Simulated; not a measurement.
Species: Pb4+. Configuration: [Kr] 4d10 4f14 5s1 5p6 5d10 6d1 (not the ground configuration).

Method: scalar-relativistic Kohn-Sham, SCAN, spin-polarised, spherical densities, finite nucleus; open shells are filled with parallel spins first (spin-orbit coupling, left out, can overturn this in heavy ions); meta-GGA in the generalised Kohn-Sham scheme; Fermi nuclear charge, rms radius 5.5012 fm; computed with a radial shooting solver on a logarithmic mesh with Libxc functionals.

Energy parts (eV):
| part | energy |
|---|---|
| total | -567888.34 |
| kinetic | 641429.26 |
| electron-nucleus | -1413303.29 |
| Hartree | 214486.12 |
| exchange-correlation | -10500.43 |

Orbitals (lengths in bohr, moments of r in powers of bohr):
| orbital | occ. | eigenvalue (eV) | <1/r> |
|---|---|---|---|
| 1s up | 1 | -88236.14 | 101.3 |
| 1s down | 1 | -88235.81 | 101.3 |
| 2s up | 1 | -15858.48 | 23.81 |
| 2s down | 1 | -15858.23 | 23.81 |
| 2p up | 3 | -13610.88 | 20.91 |
| 2p down | 3 | -13610.61 | 20.91 |
| 3s up | 1 | -3862.673 | 8.831 |
| 3s down | 1 | -3862.523 | 8.831 |
| 3p up | 3 | -3214.654 | 7.985 |
| 3p down | 3 | -3214.468 | 7.984 |
| 3d up | 5 | -2551.206 | 7.484 |
| 3d down | 5 | -2550.957 | 7.484 |
| 4s up | 1 | -924.3315 | 3.797 |
| 4s down | 1 | -924.0603 | 3.795 |
| 4p up | 3 | -710.9533 | 3.417 |
| 4p down | 3 | -710.7033 | 3.416 |
| 4d up | 5 | -462.7197 | 3.071 |
| 4d down | 5 | -462.3602 | 3.072 |
| 4f up | 7 | -189.7035 | 2.679 |
| 4f down | 7 | -189.1993 | 2.682 |
| 5s up | 1 | -200.7903 | 1.600 |
| 5p up | 3 | -140.8808 | 1.384 |
| 5p down | 3 | -138.8964 | 1.379 |
| 5d up | 5 | -71.6215 | 1.080 |
| 5d down | 5 | -70.5220 | 1.070 |
| 6d up | 1 | -24.9842 | 0.3931 |

The highest occupied level is 6d up at -24.984 eV. Summed over all electrons, <r^2> = 42.93 bohr^2, which gives a Langevin (diamagnetic) susceptibility term of -34 x 10^-6 cm^3/mol. The spin density at the nucleus is 2239 e/bohr^3 (1s 6, 2s 2, 3s 5, 4s 9, 5s 2216). The density falls to 0.001 e/bohr^3 at r = 4.16 bohr. Spin moment in Bohr magnetons: 2.

Empty levels of this run are not shown, since the potential may be unsettled where no density lies.

Time and hardware: the run behind this took 0.18 s on one thread (processor not recorded).
